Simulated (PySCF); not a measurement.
C3H11NSi2, SMILES C=C([SiH3])N(C)[SiH3]. Atoms are numbered in the order given.

```xyz
17

C     -1.2382    -1.8083    -0.0714
C     -0.6555    -0.5881     0.0285
Si    -1.7331     0.7726     0.7937
N      0.6444    -0.3187    -0.4205
C      1.3771    -1.4208    -1.0293
Si     1.5556     1.1442    -0.0703
H     -2.2617    -1.9573     0.2734
H     -0.7371    -2.6831    -0.4907
H     -1.9876     1.8881    -0.1636
H     -3.0279     0.1451     1.1728
H     -1.0955     1.3514     2.0134
H      0.8287    -1.8248    -1.8984
H      2.3598    -1.0741    -1.3812
H      1.5404    -2.2519    -0.3185
H      0.5981     2.2594     0.1401
H      2.4336     1.4262    -1.2399
H      2.4239     1.0197     1.1406
```
Charge 0, spin multiplicity 1.

Geometry optimised at B3LYP-D3(BJ)/def2-SVP. The structure was generated by enumeration, and PubChem lists no compound with its InChIKey, so it may never have been made. One conformer was computed; it need not be the lowest.

These are PBE/def2-TZVP in PySCF values and carry that method's errors.

ESP charges are fitted to the potential on shells at 1.4 to 2.0 van der Waals radii. Atomic charges (e):

```csv
atom,Mulliken,ESP fit,Löwdin,meta-Löwdin
C1,-0.37,-0.60,-0.27,-0.36
C2,0.06,0.14,-0.38,-0.12
Si3,0.07,0.04,0.25,0.41
N4,-0.08,0.04,0.05,-0.32
C5,-0.35,-0.51,-0.32,-0.25
Si6,0.14,0.15,0.20,0.55
H7,0.12,0.20,0.13,0.13
H8,0.12,0.20,0.12,0.12
H9,-0.02,-0.03,-0.03,-0.08
H10,-0.03,-0.01,-0.02,-0.07
H11,-0.02,-0.03,-0.03,-0.08
H12,0.14,0.16,0.12,0.12
H13,0.13,0.18,0.12,0.12
H14,0.14,0.17,0.12,0.11
H15,0.00,-0.02,-0.01,-0.08
H16,-0.02,-0.04,-0.03,-0.09
H17,-0.03,-0.04,-0.04,-0.10
```

Computed Mayer and Wiberg (Löwdin basis) orders of the bonds:
```tsv
bond	Mayer	Wiberg
C1–C2	1.68	1.98
C2–Si3	0.99	1.06
C2–N4	1.14	1.42
N4–C5	0.95	1.29
N4–Si6	1.12	1.25
C1–H7	0.96	0.88
C1–H8	0.94	0.88
Si3–H9	0.93	0.94
Si3–H10	0.95	0.93
Si3–H11	0.93	0.94
C5–H12	0.95	0.91
C5–H13	0.95	0.90
C5–H14	0.95	0.91
Si6–H15	0.93	0.91
Si6–H16	0.94	0.94
Si6–H17	0.92	0.96
```
